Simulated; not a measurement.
`CO[SiH2]S[SiH3]` + `COB(F)S` → `CO[SiH2]S[SiH2]OC` + `FBS`  (redistribution)

Gas-phase electronic energies from the program, PBE0-D4/def2-TZVP geometries. CCSD(T)/CBS is the MP2 limit (def2-TZVPP, def2-QZVPP) plus CCSD(T) − MP2 in def2-TZVPP, frozen cores. This one scheme is used for every species. DFT in def2-TZVPP. One conformer a species, not always the lowest.

```tsv
level	ΔE (kJ/mol)	difference from CCSD(T)/CBS
PBE-D4	41.6	5.0
r2SCAN-D4	40.3	3.7
ωB97X-V	38.4	1.8
PBE0	46.9	10.3
HF/def2-TZVPP	42.3	5.7
MP2/def2-TZVPP	35.2	-1.4
SCS-MP2/def2-TZVPP	35.5	-1.1
CCSD/def2-TZVPP	38.9	2.3
HF/def2-QZVPP	41.4	4.8
MP2/def2-QZVPP	34.0	-2.6
CCSD(T)/CBS	36.6	0
```

Largest T1 diagnostic among the species: 0.014.

In def2-TZVPP, CCSD(T) changes the Hartree–Fock value by −4.0 kJ/mol (the triples alone add −0.7 kJ/mol) and MP2 changes it by −7.1 kJ/mol. The D4 term adds −7.1 kJ/mol with B3LYP and −4.5 kJ/mol with PBE0; it sums over pairs of atoms, weighted by their polarisabilities, and B3LYP, whose exchange is more repulsive, gets the larger term.

B3LYP here is the variant with VWN-RPA as its local correlation; programs differ in this.

CCSD(T)/CBS has its own doubt, a few kJ/mol and more with outer-core shells, so smaller differences from it don't rank the levels.

Wall times of runs on species here (5 to 17 atoms): PBE-D4/def2-TZVPP single point (4 runs), 0.7 to 5.5 s each on 2 to 4 threads, plus one NVIDIA H100 GPU for one of the runs; PBE0-D4/def2-TZVP vibrational analysis (2 runs), 15 s to 3.7 min each on 2 to 4 threads. The processor was AMD EPYC 7R13 (where recorded). Some hosts and some GPUs were shared, so the times are rough. The program was a development build.
